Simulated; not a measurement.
Energy profile

The step: CH₇GaOSi ([CH3][Ga]([OH])[SiH3]) → CH₃GaO ([CH3][Ga][O]) + SiH₄; bonds formed: Si2–H4; bonds broken: Ga1–Si2, O3–H4 (atoms numbered as in the saddle structure below).

```xyz
11
angstrom
Ga -0.5283 0.8748 -0.7055
Si 1.7491 -0.8581 -0.0217
O 0.5642 1.3650 -1.9066
H 1.2749 0.3889 -1.1843
C -1.9874 0.5565 0.5118
H 2.9143 -0.4229 0.7993
H 0.6961 -1.2474 0.9864
H 2.0959 -2.1311 -0.7148
H -2.8258 1.2120 0.2731
H -1.6517 0.7471 1.5318
H -2.3014 -0.4848 0.4305
```

Electronic energies by CCSD(T) at an estimated basis limit (MP2 extrapolated from triple and quadruple zeta, plus CCSD(T) − MP2 in triple zeta), on PBE0-D4/def2-TZVP structures; CH₇GaOSi, closed shell; no counterpoise correction. Program: an electronic-structure code. Basis: def2-TZVPP and def2-QZVPP. Cores are frozen in the correlated methods. Filled d shells of the heavier atoms are correlated. The def2 sets are not built for correlating such inner shells, so the correlated values are less sure here. Extrapolation: Hartree–Fock as exp(−7.88 √X), correlation as X^−2.97.

Problem. Give the profile in eV, counted from the start structure. (An estimate is asked for; the value comes from the calculation.)

Solution. The calculation gives:
| point | eV |
| --- | --- |
| start structure | 0.000 |
| saddle | 3.100 |
| end structure | 1.996 |
| separated: CH₃GaO (linked as [CH3][Ga][O]; Ga1, O3, C5, H9, H10, H11; singlet) + SiH₄ (Si2, H4, H6, H7, H8; singlet) | 2.060 |

T1 diagnostic: at most 0.024. The start structure is not quite a true minimum (one mode of 33i cm⁻¹). The end structure is not quite a true minimum (one mode of 27i cm⁻¹).

For scale, one of the runs: CCSD(T)/def2-TZVPP, 250 basis functions, launched by `dft run in.yaml --threads 8 --pin off --events-out ev --progress --plain --max-ram 19148MiB`. Hardware: 8 CPU threads of an Arm Neoverse V2, shared host. Wall time 91 s; peak host memory 5.2 GiB.
